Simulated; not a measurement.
Cost and result for the atomization energy of C9H10O, SMILES `C=COCc1ccccc1` (20 atoms, 20 bonds).

```xyz
20

C     1.9779   -0.1522   -3.5154
C     1.9598   -0.4529   -2.2244
O     0.9312   -0.1279   -1.4136
C     1.0859   -0.5292   -0.0584
C    -0.1237   -0.1071    0.7113
C    -0.1732    1.1437    1.3151
C    -1.3042    1.5478    2.0066
C    -2.3987    0.7007    2.1001
C    -2.3580   -0.5494    1.5004
C    -1.2249   -0.9493    0.8099
H     2.8284   -0.4380   -4.1174
H     1.1570    0.3752   -3.9845
H     2.7830   -0.9836   -1.7481
H     1.2079   -1.6182   -0.0109
H     1.9866   -0.0638    0.3604
H     0.6827    1.8062    1.2395
H    -1.3315    2.5248    2.4753
H    -3.2831    1.0141    2.6429
H    -3.2105   -1.2149    1.5726
H    -1.1926   -1.9261    0.3385
```

The species carries charge 0 and has multiplicity 1. The structure was optimised at the PBE0-D4/def2-TZVP level. It is one conformer, not always the lowest. Program: an electronic-structure code. All runs use 6 threads of an AMD EPYC 7R13 on a shared host and a share of an NVIDIA H100 80 GB. Times are those of one run each, without the atoms' runs, and a repeat can differ threefold. Electronic energies, without spin–orbit coupling; frozen cores. CCSD(T)/CBS adds CCSD(T) − MP2 in def2-TZVPP to the MP2 limit, and its time is that of the two runs behind it. T1 = 0.011; the RHF reference is unstable towards UHF. B3LYP takes the VWN-RPA correlation (the form of Gaussian; ORCA's B3LYP/G).

CCSD(T)/CBS is a level of theory with its own doubt, some kJ/mol a heavy atom from the limit and from the frozen cores, so smaller differences don't rank the functionals.

```csv
level,functions,wall time,atomization (kcal/mol),difference from CCSD(T)/CBS,per bond
PBE0-D4/def2-TZVPP,450,2.7 s,2231.9,39.0,1.9
B2PLYP/def2-TZVPP,450,3.4 s,2182.7,-10.2,-0.5
r2SCAN-D4/def2-TZVPP (with forces),450,3.5 s,2214.2,21.3,1.1
B3LYP-D4/def2-TZVPP (with forces),450,4.9 s,2203.7,10.8,0.5
ωB97X-V/def2-TZVPP,450,5 s,2198.7,5.8,0.3
PBE-D4/def2-TZVPP (with forces),450,5.5 s,2277.8,84.9,4.2
ωB97M-V/def2-TZVPP (with forces),450,6 s,2205.0,12.1,0.6
MP2/def2-QZVPP,870,8.5 s,2229.1,36.2,1.8
CCSD(T)/def2-TZVPP,450,31 s,2141.6,-51.3,-2.6
CCSD(T)/CBS(def2),–,40 s,2192.9,0.0,0.0
```

The D4 term adds +19.3 kcal/mol with B3LYP and +10.3 kcal/mol with PBE0; it sums over pairs of atoms, weighted by their polarisabilities, and B3LYP, whose exchange is more repulsive, gets the larger term. From PBE to PBE0 (25 % exact exchange), in def2-TZVPP and without D4, the atomization energy moves by −44.1 kcal/mol: exact exchange takes away binding that semilocal exchange gives to molecules. In def2-TZVPP, CCSD(T) changes the Hartree–Fock value by +525.5 kcal/mol (the triples alone add +40.3 kcal/mol) and MP2 changes it by +582.9 kcal/mol; breaking electron pairs costs correlation energy, which Hartree–Fock lacks.
